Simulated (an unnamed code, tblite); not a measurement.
Removing an electron: cis-[Co(py)2(ox)2]2- (C₁₄H₁₀CoN₂O₈²⁻). Total charge -2; quartet. Geometry: PBE-D4/def2-SVP. The unnamed code, gas phase; energy differences of separate SCF runs; the oxidised species is a quintet (the triplet lies 0.38 eV higher at PBE0-D4/def2-TZVP).

```xyz
35

Co   -0.107    0.624    1.048
N     1.387    0.375   -0.445
C     1.308    1.105   -1.582
C     2.307    1.079   -2.562
C     3.444    0.270   -2.367
C     3.521   -0.479   -1.177
C     2.479   -0.400   -0.245
H     0.401    1.728   -1.664
H     2.194    1.695   -3.469
H     4.250    0.231   -3.118
H     4.391   -1.124   -0.966
H     2.460   -0.954    0.712
N    -1.333   -0.694   -0.087
C    -1.151   -2.029    0.036
C    -1.984   -2.961   -0.593
C    -3.058   -2.504   -1.381
C    -3.246   -1.113   -1.496
C    -2.368   -0.245   -0.836
H    -0.302   -2.318    0.679
H    -1.793   -4.038   -0.459
H    -3.735   -3.213   -1.887
H    -4.075   -0.698   -2.093
H    -2.442    0.858   -0.873
O     0.926    2.255    1.684
C     0.501    3.423    1.312
O     0.978    4.517    1.639
C    -0.743    3.366    0.330
O    -1.288    4.401   -0.070
O    -1.080    2.151   -0.008
O     0.872   -0.942    2.037
C     0.380   -1.260    3.204
O     0.882   -2.058    4.003
C    -0.996   -0.539    3.523
O    -1.613   -0.818    4.559
O    -1.365    0.308    2.612
```

The xTB rows come from tblite. Single mean-field runs in def2-TZVP are fitted with def2-universal-jkfit. A multiply charged anion in the gas phase is held together partly by the finite basis. HOMO above LUMO, or a gap near zero within one spin, warns that the state may not be the lowest or that an electron is smeared out. The order of the spin states hangs on the level: the doublet lies 1.17 eV below the quartet at LDA (SPW92)/def2-TZVP, but 0.82 eV above it at PBE0-D4/def2-TZVP.

```json
{"level": "GFN1-xTB", "−HOMO (eV)": "–", "vertical IE (eV)": "5.92", "−LUMO (eV)": "–", "HOMO–LUMO gap (eV)": "–", "remarks": "–"}
{"level": "GFN2-xTB", "−HOMO (eV)": "–", "vertical IE (eV)": "4.75", "−LUMO (eV)": "–", "HOMO–LUMO gap (eV)": "–", "remarks": "–"}
{"level": "LDA (SPW92)/def2-TZVP", "−HOMO (eV)": "-2.43", "vertical IE (eV)": "-0.27", "−LUMO (eV)": "-2.48", "HOMO–LUMO gap (eV)": "0.06", "remarks": "HOMO above zero (-2 quartet), gap within one spin near zero (-1 quintet), gap within one spin near zero (-2 quartet), spin-contaminated (⟨S²⟩ 3.95) (-2 quartet)"}
{"level": "PBE-D4/def2-TZVP", "−HOMO (eV)": "-2.53", "vertical IE (eV)": "-0.47", "−LUMO (eV)": "-2.99", "HOMO–LUMO gap (eV)": "0.46", "remarks": "HOMO above zero (-2 quartet), spin-contaminated (⟨S²⟩ 3.92) (-2 quartet)"}
{"level": "r2SCAN-D4/def2-TZVP", "−HOMO (eV)": "-2.22", "vertical IE (eV)": "-0.32", "−LUMO (eV)": "-3.03", "HOMO–LUMO gap (eV)": "0.82", "remarks": "HOMO above zero (-2 quartet), spin-contaminated (⟨S²⟩ 3.88) (-2 quartet)"}
{"level": "B97M-V/def2-TZVP", "−HOMO (eV)": "-2.09", "vertical IE (eV)": "-0.16", "−LUMO (eV)": "-3.00", "HOMO–LUMO gap (eV)": "0.91", "remarks": "HOMO above zero (-2 quartet)"}
{"level": "PBE0-D4/def2-TZVP", "−HOMO (eV)": "-0.86", "vertical IE (eV)": "0.23", "−LUMO (eV)": "-3.56", "HOMO–LUMO gap (eV)": "2.70", "remarks": "HOMO above zero (-2 quartet)"}
```

Run but left out: HF/def2-TZVP (quartet: ⟨S²⟩ 4.86, where a pure state has 3.75).  A HOMO above zero means that the electron is unbound at that level or that self-interaction error raises the level; the energy of removing that electron tells which. HOMO and LUMO are the levels of the spin that leaves or enters (xTB has no such levels and no spin-polarisation term). Other spin states of the ions may lie lower, which would lower the ionisation energy or raise the affinity. Raw xTB energy differences between charge states are shifted by several eV; the methods need an empirical correction for them.

Time and hardware: timed runs behind this (inputs of 35 atoms), on AMD EPYC 7R13, plus one NVIDIA H100 GPU. Of these: PBE-D4/def2-TZVP single point in the unnamed code (2 runs), 18 to 20 s each on one NVIDIA H100 GPU, with 2 threads; PBE0-D4/def2-TZVP single point in the unnamed code (2 runs), 25 to 31 s each on one NVIDIA H100 GPU, with 2 threads; r2SCAN-D4/def2-TZVP single point in the unnamed code (2 runs), 28 to 31 s each on one NVIDIA H100 GPU, with 2 threads; B97M-V/def2-TZVP single point in the unnamed code (2 runs), 26 to 57 s each on one NVIDIA H100 GPU, with 2 threads. The hosts and some GPUs were shared, and the unnamed code was a development build.
